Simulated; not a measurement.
Spin polarisation of the 5f10 shell in Cf2+. Start: [Rn] 5f(up 5, down 5); electrons of 5f are moved from spin down to spin up, other shells keep equal spins. All-electron calculation, non-relativistic Kohn-Sham, PBE, spin-polarised, spherical densities, point nucleus. Program: a radial shooting solver on a logarithmic mesh with Libxc functionals.

moment (Bohr magnetons)	E - E(0) (eV)	e(5f up) (eV)	e(5f down) (eV)	6p down minus up (eV)	6s down minus up (eV)	5d down minus up (eV)
0	0.000	-24.836	-24.836	0.000	0.000	0.000
1	-0.151	-25.130	-24.525	0.291	0.376	0.640
2	-0.605	-25.408	-24.197	0.583	0.753	1.280
3	-1.363	-25.670	-23.852	0.876	1.132	1.920
4	-2.424	-25.916	-23.489	1.170	1.512	2.562

At moment 4 the spin-polarisation energy is -2.424 eV and the 5f exchange splitting 2.427 eV, that is 0.607 eV per Bohr magneton; E = -I m^2/4 would give I = 0.606 eV.

Run times: 5 timed runs behind this took 0.25 to 0.26 s of wall time each (median 0.26 s), on one thread (processor not recorded).
